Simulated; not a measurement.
Reactions of `FC1NC[SiH2]S1`.

Program: an electronic-structure code. Geometries: PBE0-D4/def2-TZVP. ΔE: electronic, gas phase. CCSD(T)/CBS adds triple-zeta CCSD(T) − MP2 to the extrapolated MP2 energy (def2 sets, frozen cores). This one scheme is used for every species, atoms too. Functionals use def2-TZVPP. Open shells (•) are unrestricted, without spin–orbit coupling. Spin–orbit coupling would lower the free atoms: a little for C, F, S, Si. Each species was taken in one conformer, which may not be the lowest.

| reaction | CCSD(T)/CBS(def2) (eV) |
| --- | --- |
| `FC1NC[SiH2]S1` → `FC(C=S)N[SiH3]` | ? |
| `FC1NC[SiH2]S1` → 2 C• + F• + 6 H• + N• + S• + Si• | 45.43 |
| `FC1NC[SiH2]S1` → `CN1C[Si]1(F)S` | -1.35 |
| `FC1NC[SiH2]S1` → `F[SiH]1CN1CS` | -0.28 |

(1) Fill in the missing values. (Best estimate.)

Largest T1 diagnostic: 0.014, for `FC(C=S)N[SiH3]`.

Answers

(1) Computed: `FC1NC[SiH2]S1` → `FC(C=S)N[SiH3]`: +0.97 eV.

Wall times of runs on species here: PBE0-D4/def2-TZVP relaxation (4 runs), 25 to 56 s each. They ran on one NVIDIA H100 GPU, with 2 threads of AMD EPYC 7R13. Shared hosts and GPUs; development build.
